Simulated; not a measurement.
Consider the substitution at a C–N bond: `CC(C)N([SiH3])C(C)C` + `CC[NH][GeH3]` → `CC[N]([GeH3])C(C)C` + `CC(C)N[SiH3]`.

Program: an electronic-structure code. Geometries: PBE0-D4/def2-TZVP. ΔE: electronic, gas phase. CCSD(T)/CBS is the MP2 limit (def2-TZVPP, def2-QZVPP) plus CCSD(T) − MP2 in def2-TZVPP, frozen cores. Functionals use def2-TZVPP. HSE06 is defined as in plane-wave codes. For Ge outer-core shells are correlated without core-valence functions, which leaves a few kJ/mol of doubt a bond. Scalar relativity is left out up to krypton. Each species was taken in one conformer, which may not be the lowest.

(1) Is it downhill or uphill in electronic energy at CCSD(T)/CBS, and by how much? (An estimate is asked.)

(2) What do these levels give: LDA (SPW92), revPBE-D4, r2SCAN-D4, r2SCANh-D4, HSE06-D4, BHLYP-D4, PBE, r2SCANh, RPA@PBE/def2-TZVPP, MP2/def2-QZVPP, HF/CBS(def2), MP2/CBS(def2)? (Estimate.)

Largest T1 diagnostic among the species: 0.011.

## Answers

(1) The program gave: Nearly level: ΔE = -0.4 kcal/mol.

(2) Computed: LDA (SPW92) -0.9, revPBE-D4 0.9, r2SCAN-D4 0.3, r2SCANh-D4 0.3, HSE06-D4 0.5, BHLYP-D4 0.6, PBE 0.2, r2SCANh 0.0, RPA@PBE/def2-TZVPP 0.3, MP2/def2-QZVPP -0.4, HF/CBS(def2) 0.7, MP2/CBS(def2) -0.6 kcal/mol.

At CCSD(T), def2-SVP lies +1.5 kcal/mol from the extrapolated value and def2-TZVPP +0.4 kcal/mol. Leaving LDA and LC-ωPBE aside and taking each functional with its dispersion term where it has one, the values, not all of them listed here, spread over 1.0 kcal/mol, from PBE-QIDH to BLYP-D4. LDA lies −1.0 kcal/mol from PBE without D4.

Wall times of runs on species here (13 to 25 atoms): BLYP-D4/def2-TZVPP single point (4 runs), 3.2 to 4.3 s each on 2 to 4 threads, plus one NVIDIA H100 GPU for 2 of the runs; PBE0-D4/def2-TZVP vibrational analysis (2 runs), 75 s to 5.1 min each on 2 to 4 threads, plus one NVIDIA H100 GPU for one of the runs. They ran on AMD EPYC 7R13 or Intel Xeon Platinum 8259CL. The hosts and some GPUs were shared, so the times are rough. The program was a development build.
